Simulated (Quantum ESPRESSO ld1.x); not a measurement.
The numbers below are computed, except where a source is named.
Species: Fm2+. Configuration: [Rn] 5f11 6d1 (not the ground configuration). Level of theory: scalar-relativistic Kohn-Sham, PW91, spin-unpolarised, spherical densities, point nucleus (ld1.x of Quantum ESPRESSO 7.5).

X-ray form factor f0, the Fourier transform of the density (f0(0) = 98):

sin(theta)/lambda (1/angstrom),f0 (electrons)
0.05,96.985
0.1,94.177
0.15,90.133
0.2,85.443
0.25,80.574
0.3,75.839
0.4,67.367
0.5,60.399
0.6,54.670
0.8,45.769
1,39.164
1.25,32.902
1.5,27.884
2,20.258

Run time: the run behind this needed 0.88 s of wall time on one thread (processor not recorded).
